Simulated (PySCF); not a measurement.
PySCF was given this input:
```python
from pyscf import gto, scf, cc

mol = gto.Mole()
mol.atom = '''
    S     0.89863091   -0.20318323    0.56442505
    S    -0.81776582    0.18767189   -0.54542269
    H     1.70492471   -0.24812458   -0.50411846
    H    -1.33373201    1.21504808    0.18436999
    H    -1.66503405   -0.71874195    0.01571083
'''
mol.basis = 'def2-sv(p)'
mol.charge = 1
mol.verbose = 5
mol.build()

mf = scf.RHF(mol)
mf.kernel()

mycc = cc.CCSD(mf)
mycc.kernel()
print('E(CCSD) = %.10f' % mycc.e_tot)
```

Problem. Predict the MP2 correlation energy from CCSD/def2-SV(P) in PySCF.

Solution. -0.2641 Eh

Problem. What number of basis functions does CCSD/def2-SV(P) give?

Solution. 42

Problem. Give the coupled-cluster correlation energy (without the perturbative part) at the level CCSD/def2-SV(P).

Solution. -0.3013 Eh

Problem. Predict the nuclear repulsion energy from CCSD/def2-SV(P).

Solution. 94.0758 Eh
